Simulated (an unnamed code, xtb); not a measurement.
System: PbBr₂ (charge 0, singlet). SMILES: [Pb]([Br])[Br]

Atoms: Pb1, Br2, Br3. Bonds: Pb1-Br2, Pb1-Br3.

Optimised bond lengths (Å) and angles (degrees) at several levels: GFN-FF with xtb; GFN1-xTB with xtb; GFN2-xTB with xtb; B3LYP-D3(BJ)/def2-TZVP with the unnamed code.

| coordinate | GFN-FF | GFN1-xTB | GFN2-xTB | B3LYP-D3(BJ)/def2-TZVP |
|---|---|---|---|---|
| Pb1-Br2 | 2.585 | 2.626 | 2.580 | 2.634 |
| Br2-Pb1-Br3 | 103.1 | 95.3 | 101.8 | 100.5 |
